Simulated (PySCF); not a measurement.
SMILES c1coc(-c2cccs2)c1 (GFN2-xTB optimised geometry):

```
16

C      2.289    -2.090     0.000
C      1.103    -2.760     0.000
O      0.070    -1.902     0.000
C      0.589    -0.652     0.000
C     -0.297     0.474     0.000
C     -1.667     0.474     0.000
C     -2.214     1.772     0.000
C     -1.264     2.742     0.000
S      0.329     2.094     0.000
C      1.961    -0.718     0.000
H      3.270    -2.519     0.000
H      0.870    -3.806     0.000
H     -2.248    -0.430     0.000
H     -3.270     1.973     0.000
H     -1.396     3.806     0.000
H      2.635     0.114     0.000
```

Calculation: PBE0/def2-TZVP run with PySCF.

Task: What are the frontier orbital energies and the dipole moment?

Result: HOMO-2 -7.91 eV, HOMO-1 -7.34 eV, HOMO -5.78 eV, LUMO -1.14 eV, LUMO+1 0.64 eV; dipole moment 0.13 D.

On the same geometry PBE/def2-TZVP in PySCF gives HOMO-2 -6.77 eV, HOMO-1 -6.26 eV, HOMO -4.91 eV, LUMO -1.90 eV, LUMO+1 -0.38 eV; dipole moment 0.15 D.

Meta-Löwdin charges at PBE0/def2-TZVP: C1 -0.19, C2 0.03, O3 -0.23, C4 0.17, C5 -0.13, C6 -0.16, C7 -0.15, C8 -0.27, S9 0.28, C10 -0.20, H11 0.14, H12 0.14, H13 0.14, H14 0.13, H15 0.15, H16 0.14.
